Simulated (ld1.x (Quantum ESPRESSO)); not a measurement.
**Th: excitation energies, all-electron against TM**

Th (Z = 90), norm-conserving Troullier–Martins (Kleinman–Bylander form), made with ld1.x (Quantum ESPRESSO) 7.5 (PBE, fully relativistic). Core [Xe] 4f14 5d10 6s2, reference 5f0 6p6 6d2 7s1 7p1. Waves: 6p (bound): rc 1.96 bohr; 6d (bound): rc 4.10 bohr; 5f (bound, empty): rc 1.95 bohr; 7s (bound): rc 2.65 bohr. Local part: the s channel. Core correction: none.

Open shells are filled in proportion to 2j + 1 (rel_dist='average').

Occupied shells without a wave of their own: 7p. They enter only through the test configuration that unscreens the potential.

Energies are relative to the spin-unpolarised reference configuration 5f0 6p6 6d2 7s1 7p1; without spin polarisation the order of configurations can differ from experiment.

| valence configuration | charge | ΔE all-electron (eV) | error AE − PS (meV) |
| --- | --- | --- | --- |
| 5f0 6p6 6d2 7s2 7p0 | 0 | -3.192 | +216 |
| 5f0 6p6 6d2 7s1 7p0 | +1 | 3.698 | +368 |
| 5f0 6p6 6d2 7s0 7p0 | +2 | 15.875 | +561 |
| 5f0 6p6 6d3 7s0 7p0 | +1 | 4.623 | +310 |
| 5f1 6p6 6d1 7s1 7p0 | +1 | 3.614 | +399 |
| 5f0 6p6 6d1 7s2 7p1 | 0 | -1.007 | +57 |

Q: What are ΔE and the potential's error for 5f0 6p6 6d2 7s0 7p2?

A: ΔE = 3.352 eV all-electron; the error (AE − PS) is -276 meV.

Levels in the configuration 5f0 6p6 6d1 7s2 7p1:

| level | all-electron (eV) | pseudo (eV) |
| --- | --- | --- |
| 6p j=1/2 | -31.522 | -31.187 |
| 6p j=3/2 | -23.570 | -23.299 |
| 6d j=3/2 | -5.071 | -4.935 |
| 6d j=5/2 | -4.476 | -4.353 |
| 7s j=1/2 | -5.610 | -5.614 |
| 7p j=1/2 | -2.602 | -2.077 |
| 7p j=3/2 | -1.856 | -1.643 |

The 7p level has no wave, so the channel is fitted at the deeper level alone: the likely source of the large errors.

A Bessel basis up to 400 Ry misses an occupied level by 0.02 Ry, so cutoffs and ghosts were not judged. The potential misses its own reference levels by up to 0.4 eV.

The run behind this needed 2.6 s on one thread (processor not recorded).
